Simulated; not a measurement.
Charge is removed step by step from the 6s1/2 level of neutral mendelevium, starting from [Rn] 5f13 7s2. Calculated with a radial shooting solver on a logarithmic mesh with Libxc functionals: Dirac Kohn-Sham, PBE, spin-unpolarised, spherical densities, finite nucleus; open shells fill j = l - 1/2 first; Fermi nuclear charge, rms radius 5.89 fm (estimated from 0.836 A^(1/3) + 0.57 fm).

removed (e),E - E(0) (eV),eigenvalue (eV),E minus straight line (eV)
0,0.000,-61.278,0.000
0.25,15.675,-64.148,-1.135
0.5,32.086,-67.160,-1.533
0.75,49.264,-70.289,-1.164
1,67.238,-73.519,0.000

Removing the whole electron costs 67.238 eV by Delta-SCF, against 61.278 eV from minus the eigenvalue at the starting occupation. Slater's transition state (half an electron removed) gives 67.160 eV. Integrating minus the eigenvalue over the occupation (Janak's theorem) gives 67.238 eV. The mean slope of the eigenvalue, de/dn, is 12.2 eV per electron.

Timing: 5 timed runs behind this took 0.16 to 0.18 s of wall time each (median 0.17 s), on one thread (processor not recorded).
